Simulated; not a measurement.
Values are calculated unless marked as measured or tabulated.
Am I, configuration [Rn] 5f5.5 6d1.5 7s2 (fractional occupations, a model configuration). Code: a radial shooting solver on a logarithmic mesh with Libxc functionals. Model: scalar-relativistic Kohn-Sham, r2SCAN, spin-unpolarised, spherical densities, finite nucleus; meta-GGA in the generalised Kohn-Sham scheme; Fermi nuclear charge, rms radius 5.9048 fm.

Radial electron density D(r) = 4 pi r^2 rho(r):

r (bohr)  D(r) (e/bohr)
0.001622          46.67
0.001903          55.69
0.002233          65.81
0.002621          76.89
0.003076          88.67
0.003609          100.7
0.004236          112.4
0.004971          122.9
0.005833          131.4
0.006791          136.7
0.007969          138.8
0.009352          137.1
0.01097           132.5
0.01288           126.6
0.01511           122.0
0.01774           122.1
0.02081           129.2
0.02442           143.7
0.02866           162.8
0.03363           180.2
0.03947           188.6
0.04632           183.7
0.05436           168.4
0.06379           153.1
0.07485           149.9
0.08784           162.3
0.1031            178.9
0.121             180.8
0.142             159.4
0.1666            128.8
0.1955            113.3
0.2294            121.2
0.2692            133.3
0.3159            125.1
0.3708            95.21
0.4351            64.01
0.5106            47.82
0.5992            43.99
0.7031            40.65
0.8251            32.79
0.9683            23.86
1.127             17.71
1.323             13.64
1.552             10.37
1.822             7.189
2.138             4.503
2.509             2.718
2.944             1.748
3.455             1.223
4.054            0.8478
4.758            0.5244
5.583            0.2708
6.552            0.1119
7.689           0.03616
9.023          0.009027
10.59          0.001729
12.43         0.0002540

D(r) has 4 maxima, at r = 0.00803, 0.0404, 0.113, 0.278 bohr, and minima at 0.0164, 0.0713, 0.199 bohr, inside which lie 1.83, 10.80, 30.13 electrons.

The run behind this took 0.24 s of wall time on one thread (processor not recorded).
